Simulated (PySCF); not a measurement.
The aim was a calculation of dimethylamine (C2H7N), singlet, at a GFN2-xTB geometry with BLYP/STO-3G in PySCF.

The PySCF input:
```python
from pyscf import gto, scf, dft

mol = gto.M(
    atom='''
C    -0.03569820   -0.19812946    1.20885066
N    -0.01154258    0.58084668   -0.01145657
C    -0.03127914   -0.24555833   -1.20023843
H     0.79495153   -0.91719079    1.28867119
H     0.00160531    0.47631350    2.06242479
H    -0.97233828   -0.75537051    1.24598034
H     0.81745163    1.16872016   -0.02150966
H     0.79960582   -0.96714418   -1.24864846
H     0.00920307    0.39476842   -2.07955436
H    -0.96781698   -0.80389660   -1.21884120
''',
    basis='sto-3g',
    verbose=3,
)

mf = dft.RKS(mol)
mf.xc_code = 'blyp'
mf.kernel()
```

It wrote (shortened):

```
<class 'pyscf.dft.rks.RKS'> does not have attributes  xc_code
converged SCF energy = -132.239838906795
```

Q: Find the mistake and give the fix.

A: The functional was set on a name that is no attribute, so the default LDA ran. The run ends without an error, but with the wrong result: -132.23984 Eh against -133.37649 Eh for the correct input (713.3 kcal/mol). Signs: functional in use LDA,VWN in place of blyp. Mend: mf.xc.
```diff
 mf = dft.RKS(mol)
-mf.xc_code = 'blyp'
+mf.xc = 'blyp'
 mf.kernel()
```
